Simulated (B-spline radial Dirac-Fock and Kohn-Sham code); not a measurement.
# Ionisation of each subshell: Sg⁹⁴⁺

System: the Sg⁹⁴⁺ ion, 1s2 2s2 2p6 3s2 (predicted ground configuration); nuclear rms radius 5.9666 fm (A = 269).

Level of theory: Dirac-Fock energy differences between relaxed states, corrected for Breit and QED terms; a radial atomic solver. Correlation energy is missing from these numbers. Energies are counted from the vacuum level.

All terms are in eV, carry their sign (relaxation lowers the binding energy) and add up to the binding energy; ⟨r⟩ is the mean radius of the orbital in the initial state.

```tsv
subshell	−ε (Koopmans)	relaxation	Breit	QED	binding energy	⟨r⟩ (bohr)
1s	176696.2	-37.46	-766.90	-431.50	175460.3	0.011
2s	43092.4	-5.25	-98.94	-81.37	42906.8	0.044
2p1/2	42201.4	-8.99	-169.46	-14.40	42008.6	0.035
2p3/2	34014.4	-4.52	-71.86	-13.10	33925.0	0.047
3s	17356.3	-0.36	-25.89	-21.63	17308.5	0.110
```

For the deepest level, K (1s), the Breit terms make up -0.437 % of the binding energy, QED -0.246 % and orbital relaxation -0.021 %.

Spin-orbit splittings: 2p 8083.6 eV.

Going to the tabulated ground configuration of the next ion removes an electron from M1 (3s), computed at 17308.5 eV. NIST lists 17300 ± 400 eV as the ionisation energy of this species (theoretical), -8.46 eV from the computed value, within the stated uncertainty.
